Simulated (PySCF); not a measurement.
## A single-point calculation

Lu(CN)3 (singlet in the valence; each metal's 4f electrons, 14 of them, lie in its core potential, out of spins and levels). PySCF 2.14.0, RKS BP86, Lu lcecp-1-SVP with ECP60, C def2-SVP, N def2-SVP; non-relativistic Hamiltonian with scalar-relativistic core potentials where named; density fitting; no spin-orbit coupling. Purpose: level BP86.

```python
mol = gto.M(atom='''
Lu    -0.00000     0.00000     0.00000
C      2.29107     0.00000    -0.00000
N      3.45700     0.00001    -0.00000
C     -1.14554     1.98412     0.00000
N     -1.72851     2.99385     0.00000
C     -1.14553    -1.98413    -0.00000
N     -1.72849    -2.99385    -0.00000''',
    basis={'Lu': 'lcecp-1-SVP', 'C': 'def2-SVP', 'N': 'def2-SVP'},
    ecp={'Lu': 'lcecp-1-SVP'},
    charge=0, spin=0)
mf = dft.RKS(mol, xc='B88,P86')
mf.grids.atom_grid = (75, 302)  # f atoms: unpruned, at least (60, 302)
mf = mf.density_fit()  # fitting sets: Lu AutoAux, C def2-universal-JKFIT, N def2-universal-JKFIT
mf.conv_tol = 1e-08; mf.max_cycle = 55
mf.kernel(dm0)  # dm0: converged density of the relaxed state
mf.nuc_grad_method().kernel()
```

Run from Python with OMP_NUM_THREADS=2; the lines above give its settings. Where DIIS fails, smearing, a level shift and second-order steps follow.
It took 14 s on 2 threads of Intel(R) Xeon(R) Platinum 8259CL CPU @ 2.50GHz (Skylake/Cascade Lake), on a shared host, from an already converged density.

Q: Where do the frontier levels lie, over both spins?

A: HOMO -8.38 eV, LUMO -4.38 eV. The 4f levels lie in the core potential and are missing.

Q: What are the Mulliken charges and spins?

A: 
```csv
atom,charge (e),spin (e)
Lu1,1.153,0.000
C2,-0.352,0.000
N3,-0.033,0.000
C4,-0.352,0.000
N5,-0.033,0.000
C6,-0.352,0.000
N7,-0.033,0.000
```

Q: What forces act on the atoms (eV/Å)?

A: 
```
Lu   0.01  0.00  0.00
C   -1.67  0.00  0.00
N    1.69  0.00  0.00
C    0.83 -1.44  0.00
N   -0.85  1.47  0.00
C    0.83  1.44  0.00
N   -0.85 -1.47  0.00
```
Forces carry noise of the integration grid, about 0.01 to 0.03 eV/Å.

The geometry was relaxed with PBE0 (Lu lcecp-1-SVP with ECP60, C def2-SVP, N def2-SVP).

An lcecp potential fixes the number of 4f electrons, so in runs with it no electron can move into or out of that shell.
